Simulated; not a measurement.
Results of a calculation; reference values are marked as such.
Species: Dy4+. Configuration: [Xe] 4f8 (the NIST ground configuration). Code: a radial shooting solver on a logarithmic mesh with Libxc functionals. Model: scalar-relativistic Kohn-Sham, r2SCAN, spin-polarised, spherical densities, finite nucleus; open shells are filled with parallel spins first (spin-orbit coupling, left out, can overturn this in heavy ions); meta-GGA in the generalised Kohn-Sham scheme; Fermi nuclear charge, rms radius 5.2218 fm.

Local quantities along the radius. ELF = 1/(1 + alpha^2) is the electron localisation function; alpha = (tau - tau_W)/tau_unif compares the Pauli kinetic energy density with that of the uniform gas (summed over spins); r v_xc is r times the local exchange-correlation potential of spin up (hartree bohr, multiplicative part alone); s = |grad rho|/(2 (3 pi^2)^(1/3) rho^(4/3)) is the reduced gradient; 4 pi r^2 rho is in e/bohr. tau is taken from the large components.

r (bohr)	ELF	alpha	r v_xc	s	4 pi r^2 rho
0.001511	0.999	0.02537	-0.1579	0.7031	9.034
0.001999	0.999	0.02748	-0.1878	0.6368	13.83
0.002624	0.999	0.03083	-0.2244	0.5930	20.51
0.003472	0.999	0.03641	-0.2704	0.5661	29.93
0.004593	0.998	0.04567	-0.3252	0.5561	42.14
0.006029	0.996	0.06117	-0.3866	0.5624	56.13
0.007978	0.992	0.09063	-0.4569	0.5859	70.98
0.01047	0.979	0.1480	-0.5316	0.6262	82.78
0.01385	0.929	0.2775	-0.6137	0.6812	88.46
0.01819	0.761	0.5612	-0.6527	0.7231	86.12
0.02406	0.453	1.099	-0.5721	0.6746	79.75
0.03158	0.327	1.433	-0.6877	0.4711	79.68
0.04179	0.482	1.036	-0.8119	0.2924	93.83
0.05485	0.704	0.6487	-1.011	0.3110	113.2
0.07258	0.719	0.6252	-1.090	0.4313	116.0
0.09526	0.471	1.059	-1.023	0.4885	97.86
0.126	0.355	1.348	-1.002	0.2899	89.49
0.1668	0.638	0.7541	-1.416	0.2359	103.4
0.2189	0.730	0.6083	-1.466	0.4346	94.49
0.2896	0.352	1.357	-1.167	0.5906	56.52
0.3802	0.329	1.427	-1.338	0.1934	46.58
0.503	0.713	0.6350	-1.733	0.2664	54.66
0.6603	0.633	0.7617	-1.625	0.5177	39.75
0.8736	0.344	1.381	-1.363	0.6141	20.22
1.147	0.464	1.074	-1.344	0.5159	12.81
1.517	0.680	0.6864	-1.253	0.7874	7.556
1.991	0.546	0.9127	-0.8350	1.552	2.622
2.635	0.132	2.564	-0.2394	3.816	0.4016
3.459	0.005	14.31	-0.1753	12.01	0.02515
4.576	0.000	203.9	-0.03982	57.29	0.0004298

On this mesh the ELF has minima near r = 0.032, 0.11, 0.33, 1.0 bohr, which separate the shells, and maxima near 0.063 (0.74), 0.22 (0.73), 0.58 (0.72), 1.5 (0.68).

Cost: the calculation behind this took 0.24 s on one thread (processor not recorded).
